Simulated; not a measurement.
Consider the formal exchange of groups at the Si–Cl bond: `[SiH3]O[SiH](S)Cl` + CH₄ → `C[SiH](S)O[SiH3]` + HCl.

Gas-phase electronic energies from the program, PBE0-D4/def2-TZVP geometries. CBS: MP2 limit from def2 TZ/QZ plus the TZ coupled-cluster correction, frozen cores. This one scheme is used for every species. DFT in def2-TZVPP. B3LYP here is the variant with VWN-RPA as its local correlation; programs differ in this. One conformer a species, not always the lowest.

| level | ΔE (kJ/mol) | difference from CCSD(T)/CBS |
| --- | --- | --- |
| r2SCAN-D4 | 103.3 | 2.8 |
| PBE | 99.6 | -0.9 |
| r2SCAN | 103.8 | 3.3 |
| B3LYP | 104.0 | 3.5 |
| MP2/def2-TZVPP | 102.4 | 1.9 |
| SCS-MP2/def2-TZVPP | 102.2 | 1.7 |
| CCSD/def2-TZVPP | 97.4 | -3.1 |
| MP2/def2-QZVPP | 104.4 | 3.9 |
| SCS-MP2/def2-QZVPP | 104.1 | 3.6 |
| HF/CBS(def2) | 109.6 | 9.1 |
| CCSD(T)/CBS | 100.5 | 0 |

Largest T1 diagnostic among the species: 0.011.

In def2-TZVPP, CCSD(T) changes the Hartree–Fock value by −12.1 kJ/mol (the triples alone add −0.2 kJ/mol) and MP2 changes it by −6.9 kJ/mol.

CCSD(T)/CBS has its own doubt, a few kJ/mol and more with outer-core shells, so smaller differences from it don't rank the levels.

Wall times of runs on species here (2 to 13 atoms): PBE0-D4/def2-TZVP vibrational analysis (2 runs), 1.5 to 1.7 s each on 2 threads; PBE0-D4/def2-TZVP relaxation (4 runs), 0.65 s to 6.5 min each on 2 to 4 threads. The processor was Arm Neoverse V1 (where recorded). Some hosts were shared with other jobs. The program was a development build.
